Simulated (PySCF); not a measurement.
Working out the ionisation energy of At⁺

At⁺ [Xe] 4f14 5d10 6s2 6p4 (3P) → At²⁺ [Xe] 4f14 5d10 6s2 6p3 (4S). Computed with PySCF 2.14 in aug-cc-pwCVDZ-PP with ECP60MDF, with a scalar-relativistic core potential. Frozen: nothing. Energies in hartree (1 hartree = 27.21139 eV):

```
             part  At⁺ (lower)  At²⁺ (upper)
              UHF  -261.023342   -260.413501
MP2 opposite-spin    -0.315310     -0.301469
    MP2 same-spin    -0.187709     -0.181373
```

Question: What does Hartree-Fock give?

Answer: (-260.413501) − (-261.023342) = 0.609841 hartree = 16.595 eV.

Question: What do MP2 and SCS-MP2 (6/5 opposite-spin, 1/3 same-spin) give?

Answer: The opposite-spin parts differ by 0.377 eV and the same-spin parts by 0.172 eV. MP2: 16.595 + (0.377) + (0.172) = 17.144 eV. SCS-MP2: 16.595 + 1.2 × (0.377) + (0.172)/3 = 17.105 eV.

Reference: 17.88 ± 0.02 eV (semi-empirical (NIST evaluation); NIST Atomic Spectra Database, ionization energies), between the lowest levels; spin-orbit coupling is absent from the calculation.

A double-zeta basis recovers only part of the correlation energy.

What remains against the reference includes basis incompleteness and correlation beyond second order.
